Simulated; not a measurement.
Harmonic frequencies (cm⁻¹) at PBE0-D4/def2-TZVP from the program: 167, 300, 486, 506, 599, 670, 674, 697, 744, 794, 809, 881, 936, 982, 2211, 2221, 2662, 2664.

Task: Which molecule is it?
A. `[NH2][AlH][GaH2]`
B. `B[SiH]1BS1`
C. `C=NC=N`
D. `B1[SiH2]BS1`

Result: D.

Wall times of runs on species here: PBE0-D4/def2-TZVP vibrational analysis (4 runs), 77 s to 1.9 min each. They ran on 2 threads of various AMD EPYC and Arm Neoverse processors (where recorded). Some shared hosts; development build.
